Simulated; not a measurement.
The numbers below are computed, except where a source is named.
Xe8+, configuration [Kr] 4d10.

Code: a radial shooting solver on a logarithmic mesh with Libxc functionals. Model: non-relativistic Kohn-Sham, LB94 model potential, spin-polarised, spherical densities, point nucleus; relativity is left out, which matters for an element this heavy.

Energy parts (eV):
| part | energy |
|---|---|
| kinetic | 196829.461 |
| electron-nucleus | -461438.302 |
| Hartree | 73017.067 |
(The LB94 potential has no energy functional, so no total or exchange-correlation energy is given.)

Orbitals (lengths in bohr, moments of r in powers of bohr; r(max) is where P^2 peaks):
| orbital | occ. | eigenvalue (eV) | <r^2> | <r^4> | r(max) |
|---|---|---|---|---|---|
| 1s | 2 | -33185.37 | 0.001056 | 2.818e-06 | 0.01864 |
| 2s | 2 | -5149.143 | 0.01712 | 0.0004961 | 0.1028 |
| 2p | 6 | -4858.207 | 0.01283 | 0.0003213 | 0.08027 |
| 3s | 2 | -1155.232 | 0.1165 | 0.02041 | 0.2925 |
| 3p | 6 | -1030.693 | 0.1110 | 0.01938 | 0.2790 |
| 3d | 10 | -798.3731 | 0.09252 | 0.01541 | 0.2262 |
| 4s | 2 | -301.3748 | 0.6255 | 0.5706 | 0.6868 |
| 4p | 6 | -257.2954 | 0.6802 | 0.6927 | 0.7034 |
| 4d | 10 | -181.2150 | 0.8397 | 1.132 | 0.7422 |

The highest occupied level is 4d at -181.22 eV. The density falls to 0.001 e/bohr^3 at r = 2.22 bohr. Summed over all electrons, <r^2> = 15.67 bohr^2, which gives a Langevin (diamagnetic) susceptibility term of -12.4 x 10^-6 cm^3/mol. The electron density at the nucleus is 1.112e+05 e/bohr^3.

Time and hardware: the run behind this took 0.17 s of wall time on one thread (processor not recorded).
